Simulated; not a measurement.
GaH5O (SMILES O.[GaH3]) moved off its minimum; all values from the program, cores frozen in correlated methods.
(charge 0, multiplicity 1)
```xyz
7

Ga    -0.46982     0.22330    -0.05919
H     -0.62234     0.70326     1.43066
H      0.14910     1.29301    -1.12097
H     -1.21105    -1.04626    -0.60818
O      1.44056    -0.83246     0.30822
H      2.10629    -0.24803     0.66829
H      1.83143    -1.23825    -0.55495
```

Forces at MP2/cc-pVTZ (eV/Å):

```csv
atom,Fx,Fy,Fz
Ga1,0.535,0.345,-0.345
H2,-0.103,0.057,0.156
H3,-0.252,-0.284,0.257
H4,-0.166,-0.116,-0.080
O5,0.539,-1.435,-2.378
H6,0.385,0.192,-0.022
H7,-0.937,1.242,2.414
```

Give the forces (eV/Å), the total energy and the dipole at CCSD(T)/cc-pVTZ.


| atom | Fx | Fy | Fz |
|---|---|---|---|
| Ga1 | 0.534 | 0.335 | -0.342 |
| H2 | -0.110 | 0.088 | 0.257 |
| H3 | -0.206 | -0.214 | 0.188 |
| H4 | -0.214 | -0.204 | -0.116 |
| O5 | 0.569 | -1.419 | -2.358 |
| H6 | 0.363 | 0.177 | -0.030 |
| H7 | -0.936 | 1.236 | 2.402 |
Energy -2001.4696 hartree, dipole 3.79 D.
